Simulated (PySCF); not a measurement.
CH$_{6}$Cl$_{2}$GaN, singlet, geometry from GFN2-xTB (such geometries of metal compounds can be far from the true shape); DF-PBE0/def2-TZVPD run with PySCF.

PySCF was given this input:
```python
from pyscf import gto, scf, dft

mol = gto.M(
    atom='''
Ga   -0.152520    0.222975   -0.001381
Cl    1.906648    0.661319    0.173187
Cl   -0.878517   -1.236562    1.342299
C    -1.419574    1.626541   -0.741390
H    -1.625635    2.392061    0.010424
H    -2.371828    1.178072   -1.027126
H    -0.984591    2.123370   -1.609438
N     0.058515   -1.186812   -1.787216
H    -0.821897   -1.618106   -2.058168
H     0.690646   -1.922986   -1.476363
H     0.471054   -0.737057   -2.600902
''',
    basis='def2-tzvpd',
    charge=0,
    spin=0,
    verbose=4,
    max_memory=1800,
)

mf = dft.RKS(mol)
mf.xc = 'pbe0'
mf = mf.density_fit(auxbasis='def2-universal-jkfit')
mf.kernel()
```

It wrote (shortened):

```
PySCF version 2.14.0

[INPUT] verbose = 4
[INPUT] num. atoms = 11
[INPUT] num. electrons = 84
[INPUT] charge = 0
[INPUT] spin (= nelec alpha-beta = 2S) = 0
[INPUT] symmetry False subgroup None
[INPUT] Mole.unit = angstrom
[INPUT] Symbol           X                Y                Z      unit          X                Y                Z       unit  Magmom
[INPUT]  1 Ga    -0.152520000000   0.222975000000  -0.001381000000 AA   -0.288221028519   0.421361682625  -0.002609711778 Bohr   0.0
[INPUT]  2 Cl     1.906648000000   0.661319000000   0.173187000000 AA    3.603042535950   1.249711790971   0.327275998335 Bohr   0.0
[INPUT]  3 Cl    -0.878517000000  -1.236562000000   1.342299000000 AA   -1.660156525775  -2.336763516044   2.536577487278 Bohr   0.0
[INPUT]  4 C     -1.419574000000   1.626541000000  -0.741390000000 AA   -2.682606073553   3.073717020376  -1.401024051491 Bohr   0.0
[INPUT]  5 H     -1.625635000000   2.392061000000   0.010424000000 AA   -3.072004928507   4.520340163253   0.019698505122 Bohr   0.0
[INPUT]  6 H     -2.371828000000   1.178072000000  -1.027126000000 AA   -4.482105334575   2.226233435019  -1.940986835420 Bohr   0.0
[INPUT]  7 H     -0.984591000000   2.123370000000  -1.609438000000 AA   -1.860607334712   4.012587761118  -3.041397034468 Bohr   0.0
[INPUT]  8 N      0.058515000000  -1.186812000000  -1.787216000000 AA    0.110577324179  -2.242749641347  -3.377348765441 Bohr   0.0
[INPUT]  9 H     -0.821897000000  -1.618106000000  -2.058168000000 AA   -1.553160232602  -3.057777180515  -3.889373838344 Bohr   0.0
[INPUT] 10 H      0.690646000000  -1.922986000000  -1.476363000000 AA    1.305131789026  -3.633916881373  -2.789921730441 Bohr   0.0
[INPUT] 11 H      0.471054000000  -0.737057000000  -2.600902000000 AA    0.890163049881  -1.392835868194  -4.914992456834 Bohr   0.0

nuclear repulsion = 573.910302718252
number of shells = 106
number of NR pGTOs = 420
number of NR cGTOs = 274
basis = def2-tzvpd
ecp = {}

******** <class 'pyscf.df.df_jk.DFRKS'> ********
method = DFRKS
initial guess = minao
damping factor = 0
level_shift factor = 0
DIIS = <class 'pyscf.scf.diis.CDIIS'>
diis_start_cycle = 1
diis_space = 8
diis_damp = 0
SCF conv_tol = 1e-09
SCF conv_tol_grad = None
SCF max_cycles = 50
direct_scf = False
XC library pyscf.dft.libxc version 7.1.2
    S. Lehtola, C. Steigemann, M. J. T. Oliveira, and M. A. L. Marques,  SoftwareX 7, 1–5 (2018)
XC functionals = pbe0
    C. Adamo and V. Barone,  J. Chem. Phys. 110, 6158 (1999)
    M. Ernzerhof and G. E. Scuseria,  J. Chem. Phys. 110, 5029 (1999)
radial grids:
    Treutler-Ahlrichs [JCP 102, 346 (1995); DOI:10.1063/1.469408] (M4) radial grids

becke partition: Becke, JCP 88, 2547 (1988); DOI:10.1063/1.454033
pruning grids: <function nwchem_prune>
grids dens level: 3
symmetrized grids: False
atomic radii adjust function: <function treutler_atomic_radii_adjust>
small_rho_cutoff = 0
Set gradient conv threshold to 3.16228e-05
Initial guess from minao.
tot grids = 145536
******** <class 'pyscf.df.df.DF'> ********
auxbasis = def2-universal-jkfit
init E= -2940.85195473772
  HOMO = -0.328664315228949  LUMO = -0.0538906235736576  gap/eV = 7.47697
cycle= 1 E= -2941.17422801042  delta_E= -0.322  |g|= 0.865  |ddm|= 2.63
  HOMO = -0.245907526844313  LUMO = -0.0295589110121668  gap/eV = 5.88715
cycle= 2 E= -2941.11658026395  delta_E= 0.0576  |g|= 1.17  |ddm|= 1.61
  HOMO = -0.280036217266276  LUMO = -0.0283651986802482  gap/eV = 6.84832
cycle= 3 E= -2941.27839426915  delta_E= -0.162  |g|= 0.0636  |ddm|= 0.895
  HOMO = -0.29280068127444  LUMO = -0.0279111227719682  gap/eV = 7.20801
cycle= 4 E= -2941.27920770553  delta_E= -0.000813  |g|= 0.03  |ddm|= 0.0904
  HOMO = -0.289538747180414  LUMO = -0.026619281275444  gap/eV = 7.15440
cycle= 5 E= -2941.2793667727  delta_E= -0.000159  |g|= 0.00509  |ddm|= 0.025
  HOMO = -0.289726883382542  LUMO = -0.0267941446882318  gap/eV = 7.15476
cycle= 6 E= -2941.27937138963  delta_E= -4.62e-06  |g|= 0.00284  |ddm|= 0.00638
  HOMO = -0.289654577536233  LUMO = -0.0267172623362626  gap/eV = 7.15489
cycle= 7 E= -2941.27937309118  delta_E= -1.7e-06  |g|= 0.000244  |ddm|= 0.00225
  HOMO = -0.289654698904743  LUMO = -0.0267253382442476  gap/eV = 7.15467
cycle= 8 E= -2941.27937310198  delta_E= -1.08e-08  |g|= 0.000114  |ddm|= 0.000331
  HOMO = -0.289660122182981  LUMO = -0.0267231630789126  gap/eV = 7.15488
cycle= 9 E= -2941.27937310486  delta_E= -2.88e-09  |g|= 3.08e-05  |ddm|= 0.000108
  HOMO = -0.289657851380503  LUMO = -0.0267237258379467  gap/eV = 7.15480
cycle= 10 E= -2941.27937310508  delta_E= -2.12e-10  |g|= 6.79e-06  |ddm|= 2.71e-05
  HOMO = -0.289658816300472  LUMO = -0.0267236384701164  gap/eV = 7.15483
Extra cycle  E= -2941.27937310508  delta_E= -1.82e-12  |g|= 7.79e-06  |ddm|= 1.19e-05
converged SCF energy = -2941.27937310508
```
